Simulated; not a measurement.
Correlation energies from several functionals, in hartree. Species: Ca+ [Ar] 4s1; Ra2+ [Rn]. Method: non-relativistic Kohn-Sham, exchange-only PBE, spin-polarised, spherical densities, point nucleus; computed with a radial shooting solver on a logarithmic mesh with Libxc functionals. Every spin shell is full or empty, so the densities are truly spherical. Functionals are evaluated on that one density, not self-consistently.

functional       Ca+     Ra2+
PW92         -1.5353  -9.1235
VWN5         -1.5425  -9.1595
Wigner      -0.95789  -4.6652
LYP         -0.80392  -4.7177
AM05         -1.3968  -8.6105
revTPSS     -0.76778  -5.4341
SCAN        -0.74265  -5.4146
B95         -0.88639  -6.7258
Tao-Mo      -0.69305  -5.2755

Of two timed runs behind this, the shorter needed 0.21 s of wall time and the longer 0.43 s, on one thread (processor not recorded).
